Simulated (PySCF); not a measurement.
## Deuteron quadrupole couplings in `C=Cc1cc([SiH3])c([SiH3])[p-]1`

Species: C6H10PSi2 (charge -1).
Z-matrix (Å and degrees, GFN2-xTB geometry), rows numbered from 1:
```
C 
C   1  1.3364
C   2  1.4342  1  127.02
C   3  1.3933  2  127.04  1    -1.00
C   4  1.3950  3  114.41  2   179.83
Si  5  1.8506  4  122.80  3  -179.62
C   5  1.4141  4  112.10  3    -0.09
Si  7  1.8513  5  125.78  4   179.17
P   7  1.7528  5  111.92  4     0.16
H   1  1.0777  2  122.22  3    -0.03
H   1  1.0800  2  121.84  3   179.85
H   2  1.0873  1  118.33  3   179.94
H   4  1.0816  3  122.99  2    -0.38
H   6  1.4765  5  110.76  4    -3.18
H   6  1.4786  5  114.56  4   115.66
H   6  1.4774  5  114.28  4  -122.44
H   8  1.4815  7  114.05  5   -74.02
H   8  1.4780  7  112.97  5    45.73
H   8  1.4715  7  112.09  5   165.86
```

Level: PBE0/pcSseg-1 (PySCF, non-relativistic); Q(2H) = 0.00286 b; rigid geometry, the same for H and D, with no vibrational averaging.

Question: Rank these positions by the coupling χzz of a deuteron there, largest first.
A. H16 (Si–H hydrogen)
B. H12 (vinylic hydrogen)
C. H13 (aromatic hydrogen)
D. H10 (vinylic hydrogen)

Answer: D (231 kHz), C (225 kHz), B (213 kHz), A (106 kHz).

Tabulate Vzz, the asymmetry η and χzz = 234.96 MHz × Q × Vzz for every hydrogen position.

```tsv
atom	bonded to	bond length (Å)	Vzz (au)	η	χzz (kHz)
H10	C1	1.078	0.3438	0.08	231
H11	C1	1.080	0.3421	0.08	230
H12	C2	1.087	0.3170	0.05	213
H13	C4	1.082	0.3350	0.08	225
H14	Si6	1.476	0.1589	0.01	107
H15	Si6	1.479	0.1568	0.01	105
H16	Si6	1.477	0.1574	0.02	106
H17	Si8	1.482	0.1551	0.01	104
H18	Si8	1.478	0.1568	0.02	105
H19	Si8	1.472	0.1621	0.01	109
```

Average by the element that carries the hydrogen.

on C: 225 kHz over 4 positions, mean bond length 1.082 Å; on Si: 106 kHz over 6 positions, mean bond length 1.477 Å.

How does χzz go with the bond length over the 6 Si–H bonds?

A straight-line fit has a slope of -4.9 kHz for each 0.01 Å, with a correlation coefficient of -0.99, over lengths from 1.472 to 1.482 Å. The longer bonds have the smaller couplings here.

Give the 2H NMR doublet splittings at H19 for a magnetic field along the z, y and x axes of the gradient: 3χ/2, 3χ(1 + η)/4, 3χ(1 − η)/4.

With |χ| = 109.0 kHz and η = 0.007: 163, 82 and 81 kHz, to first order and without motion.

The structure is a single GFN2-xTB conformer in the gas phase; no vibrational or solvent corrections. The pcSseg-1 basis has no diffuse functions, a weakness for an anion. GFN2-xTB bond lengths can be off by several hundredths of an ångström, more for odd bonds, and the gradients follow them. The small basis limits the accuracy of the gradients.

Cost: the PBE0/pcSseg-1 NMR shielding run behind this (19 atoms in its input) took 49 s of wall time on one thread of Arm Neoverse V2, with a peak memory of 1.1 GiB. The host was shared, so the time is rough.
